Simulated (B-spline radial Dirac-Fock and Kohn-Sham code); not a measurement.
Photoemission from Cf at 2110 eV, detector at θ = 30°, φ = 0°

System: neutral californium, [Rn] 5f10 7s2. Level of theory: Dirac-Hartree-Slater photoionisation with a Latter tail; cross sections with all multipoles, angular parameters from the dipole term and its interference with E2; an atomic code on a B-spline grid. Thresholds are tabulated edges, those marked * orbital energies of the model. For linearly polarised light dσ/dΩ = σ/(4π) [1 + β P₂(cos θ) + (δ + γ cos²θ) sin θ cos φ], with θ from the polarisation vector and φ the angle between the beam and the projection of the electron momentum on the plane normal to the polarisation. The dipole factor is 1 + βP₂ and the non-dipole term is the rest of the bracket. Open shells are filled statistically over j.

```tsv
subshell	threshold (eV)	σ (kb)	β	γ	δ	dipole factor	non-dipole term	dσ/dΩ (kb/sr)
4s	1813.0	17.8	1.30	1.09	0.012	1.812	+0.415	3.16
4p1/2	1620.0	15.9	0.68	0.63	0.137	1.423	+0.305	2.19
4p3/2	1292.0	75.8	0.95	0.43	0.052	1.595	+0.187	10.7
4d3/2	991.0	108	0.80	0.11	0.023	1.498	+0.052	13.3
4d5/2	930.0	159	1.09	0.06	0.015	1.684	+0.030	21.7
4f5/2	538.0	157	0.99	0.09	0.070	1.621	+0.070	21.1
4f7/2	520.0	197	1.01	0.11	0.072	1.628	+0.076	26.8
5s	416.0	6.67	1.52	0.75	0.001	1.948	+0.281	1.18
5p1/2	341.0	6.32	1.43	0.67	-0.013	1.894	+0.244	1.07
5p3/2	245.0	21.4	1.35	0.28	-0.004	1.845	+0.103	3.32
5d3/2	137.0	23.3	1.15	0.00	0.001	1.722	+0.001	3.19
5d5/2	122.0	33.3	1.36	-0.03	0.003	1.849	-0.010	4.87
5f5/2	10.08*	10.9	1.12	0.17	0.066	1.699	+0.096	1.56
5f7/2	8.26*	13.4	1.12	0.18	0.067	1.698	+0.103	1.91
6s	60.34*	1.46	1.56	0.69	-0.001	1.972	+0.257	0.258
6p1/2	38.23*	1.17	1.51	0.58	-0.018	1.942	+0.209	0.201
6p3/2	24.49*	3.25	1.40	0.24	-0.008	1.876	+0.088	0.508
7s	5.49*	0.114	1.56	0.67	-0.001	1.976	+0.253	0.0203
```

Values without a named source are computed, but for edge energies of neutral atoms, which are taken from tables.
